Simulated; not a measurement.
Reactions of BH₄OPSi (`B[SiH]1OP1`).

Calculated with an electronic-structure code (gas phase, PBE0-D4/def2-TZVP geometries, no zero-point term in ΔE). CCSD(T)/CBS adds triple-zeta CCSD(T) − MP2 to the extrapolated MP2 energy (def2 sets, frozen cores). This one scheme is used for every species. Each species was taken in one conformer, which may not be the lowest.

Question: Order these by ΔE at CCSD(T)/CBS, lowest first. (An estimate is asked.)
A. `B[SiH]1OP1` + `N[SiH]([SiH3])S` → `BN[SiH]([SiH3])S` + `O1[SiH2]P1`
B. `B[SiH]1OP1` + `C=C(S)Cl` → `BSC(=C)Cl` + `O1[SiH2]P1`
C. `B[SiH]1OP1` + `C=C=N` → `BN=C=C` + `O1[SiH2]P1`
D. `B[SiH]1OP1` + `N[SiH2]F` → `BN[SiH2]F` + `O1[SiH2]P1`
E. `B[SiH]1OP1` + `CCCF` → `O1[SiH2]P1` + `BC(F)CC`

Answer: A (-148.0 kJ/mol), D (-134.8 kJ/mol), C (-126.4 kJ/mol), B (-102.9 kJ/mol), E (+7.2 kJ/mol).

Largest T1 diagnostic: 0.021, for `B[SiH]1OP1`.

Wall times of runs on species here: PBE0-D4/def2-TZVP vibrational analysis (10 runs), 15 s to 2 min each. They ran on 2 to 4 threads of various Arm Neoverse and Intel Xeon processors (where recorded). Some shared hosts; development build.
